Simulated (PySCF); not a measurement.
This PySCF input asks for the NMR shieldings of `InChI=1S/C4H9F3GeO/c5-1-4(6,7)2-9-3-8/h1-3H2,8H3`; the geometry comes from GFN2-xTB.

```python
import basis_set_exchange as bse
import numpy as np
from pyscf import gto, dft
from pyscf.prop import nmr

atoms = """
F     0.557311    1.618501   -0.294282
C     1.751232    0.955957   -0.406988
C     1.837534   -0.142479    0.655867
F     2.846147   -0.985570    0.308169
F     2.221903    0.380447    1.854538
C     0.517911   -0.896485    0.837377
O    -0.034429   -1.165874   -0.418889
C    -1.449003   -1.081774   -0.454406
Ge   -2.197565    0.768432   -0.365573
H     1.784529    0.491822   -1.395926
H     2.557272    1.682947   -0.274833
H     0.715879   -1.825547    1.391209
H    -0.138881   -0.255508    1.438322
H    -1.728881   -1.513989   -1.417176
H    -1.886046   -1.718641    0.325096
H    -1.791361    1.591196   -1.534085
H    -1.884426    1.501705    0.896178
H    -3.687885    0.601178   -0.405532
"""
names = dict.fromkeys(["F", "C", "O", "Ge", "H"], "pcSseg-1")
basis = {el: gto.basis.parse(bse.get_basis(n, elements=[el], fmt="nwchem")) for el, n in names.items()}
mol = gto.M(atom=atoms, basis=basis, charge=0, verbose=0)
mf = dft.RKS(mol, xc="PBE0")
mf.grids.level = 2
mf.grids.alignment = dft.numint.BLKSIZE   # the property module wants whole blocks of grid points
mf.conv_tol = 1e-9
mf.kernel()

calc = nmr.RKS(mf)   # GIAO
C = mf.mo_coeff
Co = C[:, mf.mo_occ > 0]
resp = mf.gen_response(singlet=True, hermi=2)
def vind(x):   # induced exchange potential for any number of trial vectors
    d = np.einsum("pi,xij,qj->xpq", C, 2 * x.reshape(-1, C.shape[1], Co.shape[1]), Co, optimize=True)
    return np.einsum("xpq,pi,qj->xij", resp(d - d.transpose(0, 2, 1)), C, Co, optimize=True).ravel()
mo1, _ = nmr.rhf.solve_mo1(calc, with_cphf=vind)
sigma = calc.kernel(mo1)
for i, s in enumerate(sigma):   # ppm
    print("%2d %-2s %9.2f" % (i, mol.atom_pure_symbol(i), np.trace(s) / 3))
```

Task: What are the results?

Result: 
```
 0 F     429.90
 1 C     100.27
 2 C      58.07
 3 F     305.55
 4 F     300.89
 5 C     111.85
 6 O     329.97
 7 C     120.80
 8 Ge   1598.01
 9 H      26.61
10 H      26.85
11 H      27.50
12 H      28.01
13 H      27.28
14 H      27.81
15 H      28.21
16 H      27.87
17 H      28.63
```

These numbers come from an equivalent density-fitted implementation of the same equations, which agrees with the script to about 0.01 ppm for H and up to a few tenths of a ppm for heavy atoms, so last digits may differ.

Relativistic effects, spin–orbit coupling among them, are left out; they matter for Ge and for the light atoms bonded to it.

Size and cost of the density-fitted run: 222 basis functions, 86 s wall time on 1 thread of an Arm Neoverse N1, shared host; peak memory 0.94 GiB.
